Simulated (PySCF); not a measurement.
Unrelated species, one level of theory. Level of theory: PySCF, TDDFT CAM-B3LYP/def2-SVPD, vertical, gas phase, core orbitals frozen in the response. Geometries: GFN2-xTB; one conformer of each isolated species. Triplets are in the Tamm–Dancoff approximation. Ions are computed without counter-ions or solvent.

Question: Rank by computed lowest singlet excitation energy, lowest first.
A. `C/C=C/C(C)=O`
B. `C1=COCCC1`
C. `O=C1CCCC1`
D. `N[Si@H]1C=CC[SiH2]1`
E. `C1=CP1c1ccccc1`
F. `O([C@H]1[C@H]2C[C@@H]12)C`
G. `C1[SiH2][C@H]([Si@@H]1CF)C`
H. `CN(C)[Si@@H](P)[PH3+]`

Answer: A (3.95 eV), C (4.31 eV), E (5.11 eV), H (5.37 eV), D (5.57 eV), B (6.08 eV), G (6.26 eV), F (7.31 eV).

| SMILES | S1 (eV) | LUMO (eV) | gap (eV) | α (au) | HOMO (eV) | S1 mainly |
| --- | --- | --- | --- | --- | --- | --- |
| C/C=C/C(C)=O | 3.95 | -0.31 | 8.36 | 66.1 | -8.68 | H→L (94%) |
| O=C1CCCC1 | 4.31 | 0.60 | 9.13 | 58.5 | -8.54 | H→L (94%) |
| C1=CP1c1ccccc1 | 5.11 | 0.32 | 8.40 | 111.1 | -8.09 | H→L+1 (50%) |
| CN(C)[Si@@H](P)[PH3+] | 5.37 | -4.11 | 8.30 | 109.5 | -12.42 | H→L (88%) |
| N[Si@H]1C=CC[SiH2]1 | 5.57 | 0.61 | 8.96 | 94.3 | -8.35 | H→L (89%) |
| C1=COCCC1 | 6.08 | 1.30 | 8.99 | 60.2 | -7.69 | H→L (87%) |
| C[C@@H]1[SiH2]C[Si@H]1CF | 6.26 | 0.66 | 9.50 | 98.5 | -8.85 | H→L (92%) |
| CO[C@@H]1[C@@H]2C[C@@H]21 | 7.31 | 1.50 | 10.25 | 59.4 | -8.75 | H→L (86%) |

H and L stand for HOMO and LUMO.

Mean S1 by what the SMILES shows (count): single bonds only 6.31 eV (3); a double or triple bond but no aromatic ring 4.97 eV (4).

Timing: 8 timed runs behind this (TDDFT CAM-B3LYP/def2-SVPD; inputs of 14 to 18 atoms) took 24 to 67 s of wall time each (median 52 s), on one thread of Arm Neoverse N1 or Arm Neoverse V1 (where recorded). Some hosts were shared with other jobs.
